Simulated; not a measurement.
Reaction (ligand exchange at the Al–C bond): `[CH3][AlH][CH]=N` + `[SiH3][TeH]` → `[CH3][AlH][Te][SiH3]` + `C=N`

Program: an electronic-structure code. Geometries: PBE0-D4/def2-TZVP. ΔE: electronic, gas phase. CCSD(T)/CBS is the MP2 limit (def2-TZVPP, def2-QZVPP) plus CCSD(T) − MP2 in def2-TZVPP, frozen cores. This one scheme is used for every species. DFT in def2-TZVPP. B3LYP here is the variant with VWN-RPA as its local correlation; programs differ in this. def2 core potentials past Kr. For Te outer-core shells are correlated without core-valence functions, which leaves a few kJ/mol of doubt a bond. Each species was taken in one conformer, which may not be the lowest.

| level | ΔE (kcal/mol) | difference from CCSD(T)/CBS |
| --- | --- | --- |
| PBE-D4 | -33.6 | 0.8 |
| r2SCAN-D4 | -34.3 | 0.1 |
| B3LYP-D4 | -32.6 | 1.8 |
| B2PLYP | -32.7 | 1.7 |
| PBE | -32.6 | 1.8 |
| r2SCAN | -34.0 | 0.4 |
| PBE0 | -33.8 | 0.6 |
| B3LYP | -31.0 | 3.4 |
| HF/def2-TZVPP | -33.4 | 1.0 |
| MP2/def2-TZVPP | -36.1 | -1.7 |
| SCS-MP2/def2-TZVPP | -34.3 | 0.1 |
| CCSD/def2-TZVPP | -33.2 | 1.2 |
| CCSD(T)/def2-TZVPP | -33.6 | 0.8 |
| HF/def2-QZVPP | -33.1 | 1.3 |
| MP2/def2-QZVPP | -36.4 | -2.0 |
| SCS-MP2/def2-QZVPP | -34.7 | -0.3 |
| CCSD(T)/CBS | -34.4 | 0 |

Largest T1 diagnostic among the species: 0.012.

The D4 term adds −1.6 kcal/mol with B3LYP and −1.0 kcal/mol with PBE0; it sums over pairs of atoms, weighted by their polarisabilities, and B3LYP, whose exchange is more repulsive, gets the larger term. From PBE to PBE0 (25 % exact exchange), in def2-TZVPP and without D4, ΔE moves by −1.3 kcal/mol.

CCSD(T)/CBS has its own doubt, a few kJ/mol and more with outer-core shells, so smaller differences from it don't rank the levels.

Wall-clock times of runs on species here (5 to 11 atoms): PBE-D4/def2-TZVPP single point (4 runs), 1.2 to 3.3 s each on 2 to 4 threads; r2SCAN-D4/def2-TZVPP single point (4 runs), 2.2 to 6.5 s each on 2 to 4 threads; CCSD(T)/def2-QZVPP single point, 21 s on 2 threads; PBE0-D4/def2-TZVP vibrational analysis (3 runs), 11 s to 2 min each on 2 threads. They ran on Arm Neoverse V1 or Arm Neoverse V2 (where recorded). Some hosts were shared with other jobs. The program was a development build.
